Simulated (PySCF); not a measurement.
C4H5 (SMILES [CH2-]C#CC), charge -1, singlet, at a GFN2-xTB geometry (in this run its highest filled SCF level lies above zero, so its values depend strongly on the basis, on diffuse functions most of all); TPSS/6-31G in PySCF.

This input is right and runs as meant.

Here is a job for PySCF.
```python
from pyscf import gto, scf, dft

mol = gto.Mole()
mol.atom = '''
    C    -0.02689703    0.01898413    2.00101260
    C    -0.00904766   -0.04049079    0.66114669
    C     0.00789498   -0.42450959   -0.53346907
    C     0.02444904    0.23607485   -1.86598431
    H    -0.95631018    0.02398960    2.57125672
    H     0.88696065    0.03044252    2.59575182
    H    -0.01375398    1.34661131   -1.85047335
    H     0.93433358   -0.04072948   -2.41968026
    H    -0.82962597   -0.10066542   -2.47309051
'''
mol.basis = '6-31g'
mol.charge = -1
mol.verbose = 4
mol.build()

mf = dft.RKS(mol)
mf.xc = 'tpss'
mf.kernel()
```

It converges to -155.31170 Eh.

Edit:
```diff
 mf = dft.RKS(mol)
-mf.xc = 'tpss'
+mf.xc = 'tpss,lyp'
 mf.kernel()
```

### Question
What does the program do after this edit?

### Answer
The correlation part of another functional was typed. The run ends without an error, but with the wrong result: -155.30941 Eh against -155.31170 Eh for the correct input (1.44 kcal/mol). Signs: functional in use tpss,lyp in place of tpss.

Edit:
```diff
 mf = dft.RKS(mol)
-mf.xc = 'tpss'
+mf.xc = 'tpss,'
 mf.kernel()
```

### Question
What happens when this is run?

### Answer
A comma was put behind the name, which keeps the exchange part alone. The run ends without an error, but with the wrong result: -154.34839 Eh against -155.31170 Eh for the correct input (604.5 kcal/mol). Signs: functional in use tpss, in place of tpss.
